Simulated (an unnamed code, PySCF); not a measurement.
Gas-phase reaction R1 + R2 → P1, each structure at its B3LYP-D3(BJ)/def2-TZVP stationary point, reached from a drawn start (curvature not checked).
P1, H6OSi (SMILES O.[SiH4]) (charge 0, multiplicity 1):
```json
[
 {"atom": "Si", "x (Å)": "-0.5357", "y (Å)": "-0.8562", "z (Å)": "-0.6901"},
 {"atom": "H", "x (Å)": "0.9369", "y (Å)": "-0.8239", "z (Å)": "-0.8373"},
 {"atom": "H", "x (Å)": "-1.0744", "y (Å)": "-1.8141", "z (Å)": "-1.6886"},
 {"atom": "H", "x (Å)": "-1.1056", "y (Å)": "0.4782", "z (Å)": "-0.9788"},
 {"atom": "H", "x (Å)": "-0.9163", "y (Å)": "-1.3124", "z (Å)": "0.6612"},
 {"atom": "O", "x (Å)": "0.6279", "y (Å)": "1.2174", "z (Å)": "1.3436"},
 {"atom": "H", "x (Å)": "1.5775", "y (Å)": "1.0606", "z (Å)": "1.3097"},
 {"atom": "H", "x (Å)": "0.4895", "y (Å)": "2.0503", "z (Å)": "0.8803"}
]
```
R1, SiH4 (SMILES [SiH4]) (charge 0, multiplicity 1, Z-matrix in Å and degrees):
```
Si
H 1 1.4800
H 1 1.4800 2 109.47
H 1 1.4800 2 109.47 3 -120.00
H 1 1.4800 2 109.47 3 120.00
```
R2, H2O (SMILES O) (charge 0, multiplicity 1):
```tsv
atom	x (Å)	y (Å)	z (Å)
O	0.0000	0.0000	0.3896
H	0.0000	0.7650	-0.1949
H	0.0000	-0.7650	-0.1949
```

P less R. No zero-point or thermal terms. One arrangement of each flexible species, with no search for the lowest. No counterpoise correction.

Cores are frozen in the correlated methods. CBS(a, b) extrapolates the correlation energy as X⁻³ and adds the Hartree–Fock energy of set b.

Codes used: unnamed code (Gaussian basis) for Hartree–Fock, density functionals and correlated methods; PySCF for the D3/D4 terms. Each number belongs to the level named beside it.

PBE/def2-TZVPPD gives -0.92 kcal/mol for the reaction energy.

**Question.** How do the other levels lie against it? Give each less PBE: PBE-D3(BJ)/def2-TZVPPD, r2SCAN/def2-TZVPPD, PBE0/def2-TZVPPD, wB97M-V/def2-TZVPPD, B2PLYP/def2-TZVPPD, MP2/CBS(aug-cc-pV(T+d)Z, aug-cc-pV(Q+d)Z), CCSD(T)/CBS(aug-cc-pV(T+d)Z, aug-cc-pV(Q+d)Z).

**Answer.** PBE-D3(BJ)/def2-TZVPPD -0.77; r2SCAN/def2-TZVPPD -0.58; PBE0/def2-TZVPPD 0.00; wB97M-V/def2-TZVPPD -0.80; B2PLYP/def2-TZVPPD 0.12; MP2/CBS(aug-cc-pV(T+d)Z, aug-cc-pV(Q+d)Z) -0.59; CCSD(T)/CBS(aug-cc-pV(T+d)Z, aug-cc-pV(Q+d)Z) -0.65 kcal/mol. 2 of 7 lie above PBE; the widest gap is to wB97M-V/def2-TZVPPD.

The unnamed code is a program for electronic structure.
